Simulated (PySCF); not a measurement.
These 3 structures share the formula CH9NSi3. The calculation used PBE0-D3(BJ)/def2-SVP geometry optimisation, gas phase in PySCF 2.14.0. One conformer each; no zero-point energy, no entropy. No frequencies were run at this level. Point groups hold within 0.08 Å.

Question: Order them by energy at this level, lowest first, and give relative energies in kcal/mol.
A. `[H]/[N:1]=[CH:2]/[SiH:3]([SiH3:4])[SiH3:5]` with N1–C2–Si3–Si4 -8°
B. `[SiH3][Si@H]1CN[SiH2]1`
C. `[H]/[N:1]=[CH:2]\[SiH2:3][SiH2:4][SiH3:5]` with N1–C2–Si3–Si4 -93°, C2–Si3–Si4–Si5 56°

Answer: B (0.0), A (18.4), C (19.5).

As drawn, the lowest has a four-membered ring, which the highest lacks; the highest has a C=N bond, which the lowest lacks. Neighbours under 2.5 kcal/mol apart ([H]/N=C/[SiH]([SiH3])[SiH3] and [H]/N=C\[SiH2][SiH2][SiH3]) can change places with a better method, another conformer or zero-point energy.

```csv
SMILES,E (Eh),E rel (kcal/mol),dipole (D),point group,"A, B, C (MHz)"
[SiH3][Si@H]1CN[SiH2]1,-965.92271,0.0,1.04,C1,"4181, 1420, 1257"
[H]/N=C/[SiH]([SiH3])[SiH3],-965.89334,18.4,1.93,C1,"2449, 1639, 1127"
[H]/N=C\[SiH2][SiH2][SiH3],-965.89160,19.5,1.67,C1,"2846, 1445, 1054"
```

Cost: 3 timed runs behind this (PBE0-D3(BJ)/def2-SVP geometry optimisation; inputs of 14 atoms) needed 77 to 98 s of wall time each, on one thread of various Arm Neoverse processors. The hosts were shared with other jobs, which can slow a run.
